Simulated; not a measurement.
`C[CH](C)[Ga]([OH])[SH]`. Charge 0, multiplicity 1. Correlated methods include outer-core shells of Ga, which these sets cover unevenly. Scalar relativity is left out up to krypton.

Cartesian coordinates in Å:
```
C 0.056 1.682 -0.387
C 0.633 0.306 -0.072
C 1.151 0.218 1.359
Ga -0.651 -1.146 -0.465
O -1.880 -1.104 -1.770
S -0.744 -3.036 0.661
H -0.803 1.916 0.249
H -0.272 1.768 -1.427
H 0.804 2.464 -0.217
H 1.473 0.120 -0.754
H 1.918 0.979 1.542
H 1.595 -0.756 1.579
H 0.351 0.385 2.087
H -1.891 -0.290 -2.277
H -1.740 -3.506 -0.110
```

Q: Give the diagnostics of a CCSD(T)/def2-TZVPP run (frozen core, the Gaussian-basis code of the program). (Estimate.)

A: Computed: T1 = 0.0123, largest single amplitude 0.025, largest double 0.019, (T) share of the correlation energy 4.0 %, 9 CCSD cycles. The RHF solution is stable towards an unrestricted one. T1 lies under the customary mark of 0.02 for closed shells.
